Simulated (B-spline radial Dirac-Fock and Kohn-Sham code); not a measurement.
Cm⁷⁺: non-radiative channels of the M2 vacancy

System: the Cm⁷⁺ ion, configuration [Xe] 4f14 5d10 5f5 6s2 6p4.

Calculated with a B-spline atomic structure program, using a relativistic independent-particle model: LDA orbitals of the hole state, radiative multipoles to third order, Auger rates from the Coulomb interaction with a continuum orbital, Dirac-Fock energies. Kinetic energies are configuration averages from the vacuum level; the two-hole energies are estimated from single-hole states.

| transition | kinetic energy (eV) | width (meV) | share (%) |
| --- | --- | --- | --- |
| M2-M3N4 | 14.31 | 144 | 0.9 |
| M2-M4N2 | 44.75 | 846 | 5.5 |
| M2-M3N5 | 69.60 | 302 | 2.0 |
| M2-M5N1 | 77.45 | 121 | 0.8 |
| M2-M5N2 | 259.1 | 950 | 6.2 |
| M2-M4N3 | 345.3 | 508 | 3.3 |
| M2-M3N6 | 449.8 | 476 | 3.1 |
| M2-M3N7 | 465.4 | 377 | 2.5 |
| M2-M4N4 | 634.7 | 275 | 1.8 |
| M2-M4N5 | 687.7 | 480 | 3.1 |
| M2-M4N6 | 1071.6 | 2690 | 17.7 |
| M2-M4N7 | 1084.0 | 4260 | 27.9 |
| M2-M4O1 | 1191.9 | 210 | 1.4 |
| M2-M4O2 | 1268.2 | 174 | 1.1 |
| M2-M5N6 | 1284.2 | 153 | 1.0 |
| M2-M4O3 | – | 120 | 0.8 |
| M2-M4O5 | 1471.1 | 107 | 0.7 |
| M2-M5O2 | 1483.0 | 146 | 1.0 |
| M2-M4O7 | 1597.1 | 156 | 1.0 |
| M2-N2N3 | 3073.1 | 156 | 1.0 |
| M2-N2N4 | 3366.5 | 161 | 1.1 |
| M2-N2N5 | 3414.6 | 250 | 1.6 |
| M2-N2N7 | 3809.6 | 169 | 1.1 |
| M2-N6N7 | 4831.2 | 177 | 1.2 |

A dash stands for an energy that rests on an unreliable hole state.

Coster-Kronig rates are the weakest part of this model and often come out 1.5 to 2.5 times too large. The listed channels hold 88 % of the non-radiative rate. Summed by principal shells, of 15.2 eV in all: MMN 77.6 %, MMO 9.4 %, MNN 9.0 %, MNO 2.6 %, MMP 0.9 %, MNP 0.2 %.
